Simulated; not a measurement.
The numbers below are computed, except where a source is named.
Ne3+, 7 electrons, occupied as [He] 2s2 2p3.

Code: a radial shooting solver on a logarithmic mesh with Libxc functionals. Model: non-relativistic Kohn-Sham, exchange-only B88, spin-polarised, spherical densities, point nucleus; open shells are filled with parallel spins first.

Energy parts (eV):
| part | energy |
|---|---|
| total | -3376.471 |
| kinetic | 3376.471 |
| electron-nucleus | -7651.389 |
| Hartree | 1183.037 |
| exchange | -284.589 |

Orbitals (lengths in bohr, moments of r in powers of bohr; r(max) is where P^2 peaks; r(90%) holds 90 % of the orbital's charge):
orbital  occ.  eigenvalue (eV)    <r^2>     <r>  r(max)  r(90%)
1s up       1        -913.6297  0.03380  0.1583  0.1029   0.283
1s down     1        -909.7737  0.03346  0.1576  0.1027   0.282
2s up       1        -105.2533   0.7410  0.7902  0.6427    1.24
2s down     1         -95.8845   0.7895  0.8141  0.6543    1.28
2p up       3         -83.0149   0.6876  0.7436  0.5535    1.23
2p down     0         -72.9905   0.7649  0.7809  0.5714    1.31

The highest occupied level is 2p up at -83.015 eV. Spin moment in Bohr magnetons: 3. Summed over all electrons, <r^2> = 3.660 bohr^2, which gives a Langevin (diamagnetic) susceptibility term of -2.9 x 10^-6 cm^3/mol. The electron density at the nucleus is 631.5 e/bohr^3. The density falls to 0.001 e/bohr^3 at r = 2.17 bohr. The spin density at the nucleus is -0.172 e/bohr^3 (1s -1.778, 2s 1.606), a Fermi contact field of -9 T. Virial ratio -V/T = 2.00000.

The run behind this took 0.1 s of wall time on one thread (processor not recorded).
